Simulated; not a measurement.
Isomers of CH5FNSi

2 of its isomers, all doublets with charge 0: A = `C[SiH]([NH])F`; B = `C[N][SiH2]F`.

Shapes, held fixed at every level: PBE0-D4/def2-TZVP. Flexible molecules stand in one conformer, not always the lowest. Programs: an electronic-structure code.

A:

```xyz
9

C    -0.3941    1.1120   -0.3718
Si   -0.1458   -0.6467    0.1542
N     1.3529   -0.7716    1.0107
F    -0.2317   -1.5846   -1.1464
H     0.4000    1.4322   -1.0499
H    -0.3905    1.7711    0.4987
H    -1.3515    1.2185   -0.8872
H    -1.1877   -1.1264    1.0972
H     2.0370   -1.4509    0.6775
```

B:

```xyz
9

C    -0.1223    1.3584   -0.3622
N    -0.7269    0.2165    0.2233
Si    0.0734   -1.2986    0.3920
F    -0.9059   -2.3104    1.1345
H    -0.6514    2.2756   -0.0867
H     0.9496    1.4770   -0.1468
H    -0.2011    1.2679   -1.4587
H     1.2918   -1.1592    1.2304
H     0.3812   -1.8735   -0.9430
```

Electronic energies in kJ/mol, without zero-point or thermal terms.

| level | kind | B − A |
| --- | --- | --- |
| HF/def2-TZVPP | Hartree–Fock | +66.2 |
| PBE-D4/def2-TZVPP | GGA | +62.2 |
| r2SCAN0-D4/def2-TZVPP | global hybrid | +69.7 |
| MP2/def2-SVP | perturbation theory | +63.9 |
| MP2/def2-TZVPP | perturbation theory | +74.3 |
| CCSD(T)/def2-SVP | coupled cluster or CI | +57.1 |
| CCSD/def2-TZVPP | coupled cluster or CI | +69.1 |
| CCSD(T)/CBS estimate | coupled cluster or CI | +70.0 |

The highest level, CCSD(T)/CBS estimate, puts A lowest of these. All levels agree on that. The B − A difference spans +57.1 to +74.3 kJ/mol over the levels. Open shells run unrestricted. The CBS estimate extrapolates MP2 from def2-TZVPP and def2-QZVPP and adds CCSD(T) − MP2 in the triple-zeta set, cores frozen.

Wall-clock times with 9 atoms in the input: PBE-D4/def2-TZVPP single point (2 runs), 3.1 to 3.2 s each; CCSD(T)/def2-SVP single point (2 runs), 6.5 to 7.5 s each; r2SCAN0-D4/def2-TZVPP single point (2 runs), 7.5 s each; MP2/def2-QZVPP single point (2 runs), 19 to 23 s each; PBE0-D4/def2-TZVP vibrational analysis (2 runs), 69 to 72 s each; CCSD(T)/def2-TZVPP single point (2 runs), 2.9 to 3.5 min each. They ran on 4 threads of Arm Neoverse V2. Each time covers all that its run computed. The hosts were shared, and the program was a development build.
